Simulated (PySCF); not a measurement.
**Predicted spectroscopic data**

Calculated, not measured (PySCF 2.14.0 with density-fitted response routines): geometry from GFN2-xTB, NMR shieldings at PBE0/pcSseg-1/GIAO. One conformer, equivalent nuclei averaged, no solvent, non-relativistic.

Shifts are taken against calculated references (same method and geometry level): $^{1}$H, $^{13}$C vs TMS. Splittings of carbon signals by F and P are missing where no couplings were computed. Where no couplings were computed, multiplicities follow the n + 1 count of equivalent neighbours, and m marks all less simple cases (inequivalent or close neighbours, rings, F or P nearby). Shifts are as computed. Against solution values, carbons near 30 ppm lie about +3 ppm off and those near 130 ppm about +5 ppm. Of 1211 compounds with measured shifts, 218 miss one by over three times the rms of a fit or turn the order of signals round; such compounds aren't used in these exercises.

Compound 1 (C7H10OSi). $^{1}$H NMR (500 MHz, computed): δ 4.78 (s, 1H), 3.81 (s, 3H), 2.07 (s, 6H). $^{13}$C{$^{1}$H} NMR (computed): δ 110.1, 85.2, 51.6, 5.8. Structure: `CC#C[SiH](C#CC)OC`.

Compound 2 (C5H6FN). $^{1}$H NMR (500 MHz, computed): δ 4.73 (m, 1H), 3.12 (d, 2H), 2.11 (m, 3H). $^{13}$C{$^{1}$H} NMR (computed): δ 170.8 (C), 121.8 (C), 104.0 (CH), 21.1 (CH3), 14.2 (CH2). Structure: SMILES C/C(F)=C/CC#N.

Timing: of two timed runs behind this (PBE0/pcSseg-1 NMR shielding; inputs of 13 to 19 atoms), the shorter needed 15 s of wall time and the longer 48 s, on one thread of Arm Neoverse V2 (where recorded). Some hosts were shared, so the times are rough.
